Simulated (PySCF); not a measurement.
Job file and geometry (Å, from GFN2-xTB) of an NMR shielding run on SMILES O([C]([GeH2][O]CC)=O)C, C4H10GeO3, GIAO PBE0/pcSseg-1 NMR shielding, non-relativistic, gas phase in PySCF 2.14.0, density-fitted response routines; density fitting, a coarse starting grid and PySCF grid level 2 are the driver's defaults:

```
$ OMP_NUM_THREADS=1 python probes_run.py task.json out

{"job": {"kind": "nmr", "xc": "PBE0", "basis": "pcSseg-1"}, "charge": 0, "multiplicity": 1}
C     -2.937097     0.664423    -0.094641
C     -1.892390    -0.224645     0.561513
O     -1.243670    -0.978185    -0.449599
Ge     0.292938    -1.807361    -0.307590
C      1.620863    -0.446482     0.333866
O      1.891865    -0.183391     1.473049
O      2.089694     0.179854    -0.735138
C      2.996776     1.267366    -0.547503
H     -3.461932     1.243637     0.660392
H     -2.458301     1.341743    -0.797114
H     -3.650831     0.051553    -0.638692
H     -2.372311    -0.904149     1.275376
H     -1.169953     0.389378     1.113924
H      0.156090    -2.968154     0.661963
H      0.468195    -2.220657    -1.736785
H      2.770597     2.011384    -1.308497
H      2.871948     1.684257     0.453021
H      4.018760     0.905747    -0.669162
```

Problem. Write the output of this run.

Solution. 
```
coarse grid: 68400 points
cycle   1  E = -2459.9110213315  dE =  4.077e-01  |g| = 1.377e+00  |ddm| = 3.796e+00
cycle   2  E = -2459.2515827724  dE =  6.594e-01  |g| = 2.303e+00  |ddm| = 2.291e+00
cycle   3  E = -2460.1394703515  dE = -8.879e-01  |g| = 4.150e-01  |ddm| = 1.781e+00
cycle   4  E = -2460.1659426211  dE = -2.647e-02  |g| = 1.646e-01  |ddm| = 3.159e-01
cycle   5  E = -2460.1698882797  dE = -3.946e-03  |g| = 5.920e-02  |ddm| = 1.149e-01
cycle   6  E = -2460.1704611972  dE = -5.729e-04  |g| = 1.416e-02  |ddm| = 4.565e-02
cycle   7  E = -2460.1704947447  dE = -3.355e-05  |g| = 4.365e-03  |ddm| = 1.244e-02
cycle   8  E = -2460.1704978143  dE = -3.070e-06  |g| = 9.212e-04  |ddm| = 2.759e-03
final grid: 145216 points
cycle   9  E = -2460.1705301097  dE =  1.180e-07  |g| = 1.385e-03  |ddm| = 1.858e-03
cycle  10  E = -2460.1705293617  dE =  7.480e-07  |g| = 2.496e-03  |ddm| = 2.029e-03
cycle  11  E = -2460.1705304080  dE = -1.046e-06  |g| = 3.537e-04  |ddm| = 1.400e-03
cycle  12  E = -2460.1705304290  dE = -2.103e-08  |g| = 3.690e-05  |ddm| = 2.214e-04
cycle  13  E = -2460.1705304293  dE = -2.365e-10  |g| = 1.340e-05  |ddm| = 3.540e-05
converged SCF energy = -2460.1705304293

GIAO shielding tensors (ppm)
atom      isotropic    diamagn.    paramagn.     s11        s22        s33       span
  0 C      165.756     247.692     -81.936    147.527    163.929    185.812     38.285
  1 C      120.369     245.606    -125.237     89.077    104.415    167.615     78.539
  2 O      309.784     404.312     -94.528    274.408    318.482    336.462     62.053
  3 Ge    1396.985    2755.368   -1358.382   1294.402   1393.496   1503.058    208.656
  4 C        5.609     258.288    -252.679    -90.453     38.646     68.634    159.088
  5 O     -144.874     404.482    -549.356   -486.931   -231.095    283.404    770.335
  6 O      121.456     403.084    -281.628    -68.094    206.400    226.062    294.156
  7 C      137.387     244.161    -106.774     98.813    131.019    182.330     83.517
  8 H       30.782      28.472       2.310     26.819     27.731     37.795     10.976
  9 H       30.343      31.539      -1.195     26.390     29.441     35.199      8.809
 10 H       30.190      28.638       1.552     26.502     28.288     35.780      9.278
 11 H       27.739      30.304      -2.565     22.616     27.425     33.176     10.560
 12 H       27.954      34.302      -6.349     22.215     29.675     31.970      9.755
 13 H       26.444      28.487      -2.043     20.370     21.554     37.409     17.039
 14 H       26.581      29.324      -2.743     20.488     21.564     37.691     17.203
 15 H       28.199      29.335      -1.136     23.940     26.842     33.813      9.873
 16 H       26.461      29.510      -3.049     22.515     25.934     30.935      8.420
 17 H       28.345      26.596       1.749     23.691     26.278     35.066     11.375
```

Relativistic effects, spin–orbit coupling among them, are left out; they matter for Ge and for the light atoms bonded to it.

Size and cost of the density-fitted run: 210 basis functions, 74 s wall time on 1 thread of an Arm Neoverse N1, shared host; peak memory 1 GiB.
